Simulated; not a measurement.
Reactions of C$_{2}$H$_{8}$S$_{2}$Si (`C[SiH](S)CS`).

Calculated with an electronic-structure code (gas phase, PBE0-D4/def2-TZVP geometries, no zero-point term in ΔE). CCSD(T)/CBS is the MP2 limit (def2-TZVPP, def2-QZVPP) plus CCSD(T) − MP2 in def2-TZVPP, frozen cores. This one scheme is used for every species. For Sc outer-core shells are correlated without core-valence functions, which leaves a few kJ/mol of doubt a bond. Scalar relativity is left out up to krypton. One conformer a species, not always the lowest. Close contacts that the SMILES don't draw, and that count in the energies: Al···S 2.63 Å in `C[SiH](S)[AlH][OH]`; Al···S 2.52 Å in `C[SiH](S)[SiH2][AlH2]`.

Problem. Order these by ΔE at CCSD(T)/CBS, lowest first. (An estimate is asked.)
A. `C[SiH](S)CS` + `N[SiH2][AlH2]` → `C[SiH](S)[SiH2][AlH2]` + `NCS`
B. `C[SiH](S)CS` + `[OH][AlH2]` → `C[SiH](S)[AlH][OH]` + CH₃SH
C. `C[SiH](S)CS` + H₂O → `C[SiH](O)S` + CH₃SH
D. `C[SiH](S)CS` + `BN=C` → `B[SiH](C)S` + `C=NCS`
E. `C[SiH](S)CS` + `[CH3][AlH][OH]` → `[CH3][AlH][SiH](C)S` + `OCS`
F. `C[SiH](S)CS` + `CCOBS` → `CC(C)OBS` + `SC[SiH2]S`
G. `C[SiH](S)CS` + `CF` → `C[SiH](S)CF` + CH₃SH
H. `C[SiH](S)CS` + `[OH][Sc]([OH])[Cl]` → `C[O][Sc]([OH])[Cl]` + `SC[SiH2]S`

Solution. C (-99.0 kJ/mol), B (+9.1 kJ/mol), G (+18.7 kJ/mol), F (+28.7 kJ/mol), A (+59.1 kJ/mol), H (+95.3 kJ/mol), D (+196.6 kJ/mol), E (+243.0 kJ/mol).

Largest T1 diagnostic: 0.016, for `BN=C`.

Wall-clock times of runs on species here (3 to 15 atoms): PBE0-D4/def2-TZVPP single point (22 runs), 0.2 to 25 s each on 2 to 4 threads, plus one NVIDIA H100 GPU for one of the runs; PBE0-D4/def2-TZVP vibrational analysis (17 runs), 0.8 s to 5.8 min each on 2 to 4 threads. They ran on various AMD EPYC, Arm Neoverse and Intel Xeon processors (where recorded). Some hosts and some GPUs were shared, so the times are rough. The program was a development build.
